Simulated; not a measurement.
## One step, several reactants

1,2-elimination: in every member these bonds form or tighten: H–S; these break or loosen: H–S, S–Si. Only the spectator groups change.

Gas-phase electronic energies, without zero-point energy, by CCSD(T) at an estimated basis limit (MP2 extrapolated from triple and quadruple zeta, plus CCSD(T) − MP2 in triple zeta); the program, def2-TZVPP and QZVPP, frozen cores, on PBE0-D4/def2-TZVP structures. Extrapolation: Hartree–Fock as exp(−7.88 √X), correlation as X^−2.97. All energies, in eV, count from the reactant; the end structure is reached by relaxing down from the saddle. Brackets give SMILES, or, where every atom is bracketed, only which atoms are joined. Steps whose reference was doubtful or whose search ended elsewhere are left out.

| reactants | products | saddle | end structure | saddle by PBE-D4/TZ |
| --- | --- | --- | --- | --- |
| SiH₄S₂ ([SH][SiH2][SH]) | SiH₂S ([SiH2][S]) + H₂S, still joined by a dative S–Si bond | 1.664 | 1.397 | 1.397 |
| SiH₂S₂F₂ ([F][Si]([F])([SH])[SH]) | SiSF₂ ([F][Si]([F])[S]) + H₂S, still joined by a dative S–Si bond | 1.642 | 1.315 | 1.316 |
| SiH₄S₂O₂ ([OH][Si]([OH])([SH])[SH]) | SiH₂SO₂ ([OH][Si]([OH])[S]) + H₂S, still joined by a dative S–Si bond | 1.543 | 1.237 | 1.216 |
| CH₆S₂Si ([CH3][SiH]([SH])[SH]) | CH₄SSi ([CH3][SiH][S]) + H₂S, still joined by a dative S–Si bond | ? | 1.404 | 1.368 |
| Si₂H₆S₂ ([SiH3][SiH]([SH])[SH]) | Si₂H₄S ([SiH3][SiH][S]) + H₂S, still joined by a dative S–Si bond | 1.640 | 1.388 | 1.370 |

(1) Fit a straight line of the saddle against the PBE-D4 saddle to the 4 complete rows, and use it to predict the missing value.

(2) How do the PBE-D4 saddles lie against the coupled-cluster estimate?

T1 diagnostic: at most 0.015.

For scale, one of the runs: CCSD(T)/def2-TZVPP, 252 basis functions, launched by `dft run in.yaml --threads 4 --pin off --events-out ev --progress --plain --max-ram 9574MiB`. Time: 67 s of wall clock on 4 CPU threads of an Arm Neoverse V2; the host was shared. Peak host memory: 4.6 GiB.

## Answers

(1) Means: x̄ = 1.325, ȳ = 1.622. Σ(x − x̄)(y − ȳ) = 0.01227 and Σ(x − x̄)² = 0.01917, so the slope is 0.640 (correlation 0.95). For x = 1.368: y = 1.622 + 0.640 × (1.368 − (1.325)) = 1.650 eV. The calculation gives 1.644 eV, so the line misses by 0.006 eV.



(2) All lower, by 0.267 to 0.328 eV.
